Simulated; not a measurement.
Am XCI, configuration [He] 2s2 2p1. All-electron calculation, scalar-relativistic Kohn-Sham, exchange-only LDA, spin-polarised, spherical densities, point nucleus; open shells are filled with parallel spins first (spin-orbit coupling, left out, can overturn this in heavy ions). Program: a radial shooting solver on a logarithmic mesh with Libxc functionals.

Unscreened Slater integrals over Kohn-Sham orbitals (cm^-1). They are taken over the spin-up orbitals.

F0(2p,2p): 4065300
F2(2p,2p): 1915000
F0(2p,2s): 3872500
G1(2p,2s): 2249800
F0(2p,1s): 5559500
G1(2p,1s): 1069900
F0(2s,2s): 3763300
F0(2s,1s): 5399100
G0(2s,1s): 602920
F0(1s,1s): 1.6314e+07

Derived for the open shells (J is the average intra-shell exchange parameter used in DFT+U). 2p: J = F2/5 = 383000 cm^-1.

The calculation behind this needed 0.06 s on one thread (processor not recorded).
